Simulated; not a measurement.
A made-up structure of CH3OSSi (charge +1), closed shell:

```tsv
atom	x (Å)	y (Å)	z (Å)
Si1	-1.1908	0.0145	0.6349
C2	0.3329	0.9377	0.1933
O3	1.2357	0.0633	-0.2475
S4	0.2927	-1.2228	-0.7600
H5	-0.1622	1.4724	0.9631
H6	0.7701	1.9104	0.4163
H7	0.8132	-2.1551	0.0780
```

It is relaxed with PBE-D4/def2-SVP and then PBE0-D4/def2-TZVP. Atoms count as bonded within 1.22 times the sum of their covalent radii (H–H: 0.88 Å). The end point is not checked to be a true minimum.

(1) Does its bonding change? (Judge from chemistry; the calculation decides.)

Answers

(1) By the calculation: No: no bond forms or breaks.

Where it ends: The first stage lowers the energy by 3.39 eV in 12 steps. It ends as CH₃OSSi ([CH2]1[O][SH][Si]1), total charge +1:
```
7
angstrom
Si -1.3763 0.0587 0.1562
C 0.3054 0.9667 0.4001
O 1.2794 0.1290 -0.2721
S 0.4426 -1.1575 -0.7856
H 0.5594 1.0193 1.4706
H 0.3741 1.9873 0.0075
H 0.5068 -1.9830 0.3014
```

Labels in which every atom is bracketed show which atoms are joined, not bond orders.

For scale, one of the runs: PBE0-D4/def2-TZVP relaxation, 154 basis functions, launched by `dft run in.yaml --threads 2 --pin off --events-out ev --progress --plain --max-ram 4352MiB`. Hardware: 2 CPU threads of an AMD EPYC 7R13, shared host. Wall time about 20 s.
